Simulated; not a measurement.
PBE against PBE0 for Ge2H3Si, multiplicity 2. Each level is taken at its own relaxed geometries (where no basis is named, def2-TZVP; DFT functionals carry a dispersion term only where D3 is named).

The structure compared is the lowest at PBE0 among those that both levels reach and that pass the checks made (modes over 15 cm⁻¹, clear bonding, no singlet with degenerate open orbitals and, where defined, T1 under 0.022 for singlets or 0.03 for open shells and <S²> within 0.1 of the pure value). Its geometry at PBE0:

```xyz
6

Si    -0.9266    -0.0628     0.0284
Ge     1.4587     0.1421    -0.1321
Ge     0.2499     2.0703     0.0177
H     -1.7876    -0.2835     1.2246
H     -1.4912    -0.8751    -1.0862
H      2.4966    -0.9911    -0.0523
```
Charge 0, spin multiplicity 2.

```
quantity                                                                        PBE   PBE0  PBE − PBE0
----------------------------------------------------------------------------  -----  -----  ----------
[H][Ge@SP1]1=[Si][GeH2]1 (C1) above [H][Ge@SP1]1=[Ge][SiH2]1 (C1) (kcal/mol)   14.0   13.7        +0.3
[H][Ge@SP3]1=[SiH][GeH]1 (Cs) above [H][Ge@SP1]1=[Ge][SiH2]1 (C1) (kcal/mol)   15.7   16.7        -1.0
mean Ge–Ge bond (Å)                                                           2.307  2.281      +0.026
mean Ge–H bond (Å)                                                            1.555  1.539      +0.016
mean Si–Ge bond (Å)                                                           2.441  2.418      +0.023
mean Si–H bond (Å)                                                            1.501  1.490      +0.011
highest mode (cm⁻¹)                                                            2127   2195         -68
harmonic zero-point energy (kcal/mol)                                         13.99  14.62       -0.62
```

Energy differences are electronic, without zero-point terms. The ab initio and DFT runs are unrestricted. Only some starts were tried; other isomers or loose complexes may lie lower. Modes are matched by rank, not by symmetry. 

PBE0 is itself an approximate functional, so these are differences between two approximations. Differences are taken before rounding.
Like structures have the same bonds, angles within 12° and torsions within 30°; open shells and d-metal species must also agree within 0.045 Å and 12 % in the top mode, and such a diatomic may not be both longer by over 0.015 Å and stiffer by over 3 % at one level, to screen out the grossest mismatches of electronic state.
Bonds are judged by distance (1.2 times the sum of covalent radii, 1.32 for bridging hydrogen, 1.5 where pieces are held stiffly; atoms across a flat four-ring of two O, N, S or halogen bridges, and doubly bridged s-block atoms, are not joined).
